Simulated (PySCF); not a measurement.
An unknown gives this computed stick spectrum. Level of theory: PySCF, TDDFT CAM-B3LYP/def2-SVPD, vertical, gas phase, core orbitals frozen in the response. Geometries: PBE0-D3(BJ)/def2-SVP, one conformer each. Relativistic effects are left out although some hold elements past zinc.

| state | E (eV) | f |
| --- | --- | --- |
| S1 | 6.35 | 0.099 |
| S2 | 6.38 | 0.126 |
| S3 | 6.58 | 0.028 |
| S4 | 7.17 | 0.277 |
| S5 | 7.53 | 0.018 |
| S6 | 7.61 | 0.0074 |
| S7 | 7.78 | 0.0014 |
| S8 | 7.97 | 0.075 |
| S9 | 8.03 | 0.0008 |
| S10 | 8.12 | 0.025 |

Triplets computed (Tamm–Dancoff): 5.31, 5.40, 6.35, 6.84 eV.

Orbital energies (eV): HOMO-3 -10.95, HOMO-2 -10.08, HOMO-1 -9.39, HOMO -7.69, LUMO 1.37, LUMO+1 1.54, LUMO+2 1.60.

Question: Which structure fits?
A. `CC(=S)CS`
B. `CC(C)[As](C)C`
C. `CC#[C][GeH2][CH2][GeH3]`

Answer: B. Its S1, at 6.35 eV, is the highest among the candidates; the nearest of the others has S1 at 6.02 eV. S1 is HOMO→LUMO+1 (88%). Löwdin shares by element: HOMO arsenic 58%, carbon 31% or more; LUMO carbon 39% or more (atoms not listed hold the other 61%). At the same level the other candidates give, for their lowest levels:
- `CC(=S)CS`: 2.50 eV (f 0.000); 4.43 eV (f 0.018); 5.58 eV (f 0.261); 5.77 eV (f 0.006); 6.12 eV (f 0.099); T1 2.05 eV; HOMO -7.91, LUMO -1.23 eV
- `CC#[C][GeH2][CH2][GeH3]`: 6.02 eV (f 0.000); 6.25 eV (f 0.004); 6.25 eV (f 0.002); 7.04 eV (f 0.006); 7.05 eV (f 0.004); T1 5.01 eV; HOMO -8.82, LUMO 0.86 eV

The values belong to the conformer `[CH3:1][CH:2]([CH3:3])[As:4]([CH3:5])[CH3:6]`: C1–C2–As4–C5 -69°.

Run times: 3 timed runs behind this (TDDFT CAM-B3LYP/def2-SVPD; inputs of 11 to 19 atoms) needed 2 to 6.4 min of wall time each, on one thread of Arm Neoverse V1 (where recorded). Some hosts were shared with other jobs.
